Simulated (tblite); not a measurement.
Parent: `[O:1]=[C:2]1[CH:3]=[CH:4][SiH2:5]1`, C3H4OSi.

Structures optimised with GFN2-xTB, isolated species. One conformer each, not checked by frequencies here.

```
coordinate of the parent    value
                   O1=C2  1.204 Å
                   C2–C3  1.479 Å
                   C3=C4  1.345 Å
                  C4–Si5  1.904 Å
                  C2–Si5  1.952 Å
                O1–C2–C3   130.7°
               O1–C2–Si5   138.8°
               C3–C2–Si5    90.5°
                C2–C3–C4   102.8°
               C3–C4–Si5    96.9°
               C2–Si5–C4    69.9°
```

**Question.** How does the shared frame change in `[CH3:1][C:2]#[C:3][Si@@H:4]1[CH:5]=[CH:6][C:7]1=[O:8]`, C6H6OSi? Atoms pair as O1 = O8, C2 = C7, C3 = C6, C4 = C5, Si5 = Si4 (parent first).

**Answer.** 
| parent | relative | value in the relative | change |
| --- | --- | --- | --- |
| O1=C2 | O8=C7 | 1.205 Å | +0.001 |
| C2–C3 | C7–C6 | 1.478 Å | -0.001 |
| C3=C4 | C6=C5 | 1.344 Å | -0.001 |
| C4–Si5 | C5–Si4 | 1.908 Å | +0.004 |
| C2–Si5 | C7–Si4 | 1.954 Å | +0.002 |
| O1–C2–C3 | O8–C7–C6 | 130.6° | -0.1 |
| O1–C2–Si5 | O8–C7–Si4 | 139.0° | +0.2 |
| C3–C2–Si5 | C6–C7–Si4 | 90.4° | -0.1 |
| C2–C3–C4 | C7–C6–C5 | 103.1° | +0.3 |
| C3–C4–Si5 | C6–C5–Si4 | 96.7° | -0.2 |
| C2–Si5–C4 | C7–Si4–C5 | 69.9° | 0.0 |

Of the parent's bonds, C4–Si5 changes most (+0.004 Å). Bonds of the relative outside the shared frame: C1–C2 1.443, C2≡C3 1.207, C3–Si4 1.837 Å. Point group Cs → C1.

**Question.** How does the shared frame change in `[CH3:1][CH2:2][CH2:3][Si@@H:4]1[CH:5]=[CH:6][C:7]1=[O:8]` with C1–C2–C3–Si4 -64°, C2–C3–Si4–C5 166°, C6H10OSi? Atoms pair as O1 = O8, C2 = C7, C3 = C6, C4 = C5, Si5 = Si4 (parent first).

**Answer.** 
| parent | relative | value in the relative | change |
| --- | --- | --- | --- |
| O1=C2 | O8=C7 | 1.205 Å | +0.001 |
| C2–C3 | C7–C6 | 1.477 Å | -0.002 |
| C3=C4 | C6=C5 | 1.343 Å | -0.002 |
| C4–Si5 | C5–Si4 | 1.907 Å | +0.003 |
| C2–Si5 | C7–Si4 | 1.955 Å | +0.003 |
| O1–C2–C3 | O8–C7–C6 | 130.6° | -0.1 |
| O1–C2–Si5 | O8–C7–Si4 | 139.0° | +0.2 |
| C3–C2–Si5 | C6–C7–Si4 | 90.4° | -0.1 |
| C2–C3–C4 | C7–C6–C5 | 103.1° | +0.3 |
| C3–C4–Si5 | C6–C5–Si4 | 96.8° | -0.1 |
| C2–Si5–C4 | C7–Si4–C5 | 69.8° | -0.1 |

No shared bond changes by more than 0.004 Å. Bonds of the relative outside the shared frame: C1–C2 1.522, C2–C3 1.529, C3–Si4 1.901 Å. Point group Cs → C1.

**Question.** How does the shared frame change in `[CH3:1][S:2][Si@H:3]1[CH:4]=[CH:5][C:6]1=[O:7]` with C1–S2–Si3–C4 -57°, C4H6OSSi? Atoms pair as O1 = O7, C2 = C6, C3 = C5, C4 = C4, Si5 = Si3 (parent first).

**Answer.** 
```
   parent   relative  value in the relative  change
    O1=C2      O7=C6                1.202 Å  -0.002
    C2–C3      C6–C5                1.478 Å  -0.001
    C3=C4      C5=C4                1.344 Å  -0.001
   C4–Si5     C4–Si3                1.910 Å  +0.006
   C2–Si5     C6–Si3                1.959 Å  +0.007
 O1–C2–C3   O7–C6–C5                 131.0°    +0.3
O1–C2–Si5  O7–C6–Si3                 138.9°    +0.1
C3–C2–Si5  C5–C6–Si3                  90.1°    -0.4
 C2–C3–C4   C6–C5–C4                 103.5°    +0.7
C3–C4–Si5  C5–C4–Si3                  96.5°    -0.4
C2–Si5–C4  C6–Si3–C4                  69.9°     0.0
```

Of the parent's bonds, C4–Si5 and C2–Si5 change most and about equally (+0.006 to +0.007 Å). Bonds of the relative outside the shared frame: C1–S2 1.825, S2–Si3 2.139 Å. Point group Cs → C1.

**Question.** How does the shared frame change in `[CH:1]#[C:2][Si@@H:3]1[CH:4]=[CH:5][C:6]1=[O:7]`, C5H4OSi? Atoms pair as O1 = O7, C2 = C6, C3 = C5, C4 = C4, Si5 = Si3 (parent first).

**Answer.** 
| parent | relative | value in the relative | change |
| --- | --- | --- | --- |
| O1=C2 | O7=C6 | 1.204 Å | 0.000 |
| C2–C3 | C6–C5 | 1.478 Å | -0.001 |
| C3=C4 | C5=C4 | 1.344 Å | -0.001 |
| C4–Si5 | C4–Si3 | 1.907 Å | +0.003 |
| C2–Si5 | C6–Si3 | 1.957 Å | +0.005 |
| O1–C2–C3 | O7–C6–C5 | 130.8° | +0.1 |
| O1–C2–Si5 | O7–C6–Si3 | 138.9° | +0.1 |
| C3–C2–Si5 | C5–C6–Si3 | 90.3° | -0.2 |
| C2–C3–C4 | C6–C5–C4 | 103.1° | +0.3 |
| C3–C4–Si5 | C5–C4–Si3 | 96.7° | -0.2 |
| C2–Si5–C4 | C6–Si3–C4 | 69.9° | 0.0 |

Of the parent's bonds, C2–Si5 changes most (+0.005 Å). Bonds of the relative outside the shared frame: C1≡C2 1.203, C2–Si3 1.844 Å. Point group Cs → C1.

**Question.** How does the shared frame change in `[O:1]=[C:2]1[CH2:3][CH2:4][SiH2:5]1`, C3H6OSi? Atoms pair as O1 = O1, C2 = C2, C3 = C3, C4 = C4, Si5 = Si5 (parent first).

**Answer.** 
| parent | relative | value in the relative | change |
| --- | --- | --- | --- |
| O1=C2 | O1=C2 | 1.202 Å | -0.002 |
| C2–C3 | C2–C3 | 1.520 Å | +0.041 |
| C3=C4 | C3–C4 | 1.543 Å | +0.198 |
| C4–Si5 | C4–Si5 | 1.922 Å | +0.018 |
| C2–Si5 | C2–Si5 | 1.939 Å | -0.013 |
| O1–C2–C3 | O1–C2–C3 | 128.8° | -1.9 |
| O1–C2–Si5 | O1–C2–Si5 | 137.8° | -1.0 |
| C3–C2–Si5 | C3–C2–Si5 | 93.4° | +2.9 |
| C2–C3–C4 | C2–C3–C4 | 99.1° | -3.7 |
| C3–C4–Si5 | C3–C4–Si5 | 93.3° | -3.6 |
| C2–Si5–C4 | C2–Si5–C4 | 74.2° | +4.3 |

Of the parent's bonds, C3–C4 changes most (+0.198 Å). Point group Cs → Cs.

These are computed values.

Timing: 6 timed runs behind this (GFN2-xTB geometry optimisation; inputs of 9 to 18 atoms) took 0.14 to 1.9 s of wall time each (median 0.52 s), on one thread of Arm Neoverse N1. The hosts were shared with other jobs.
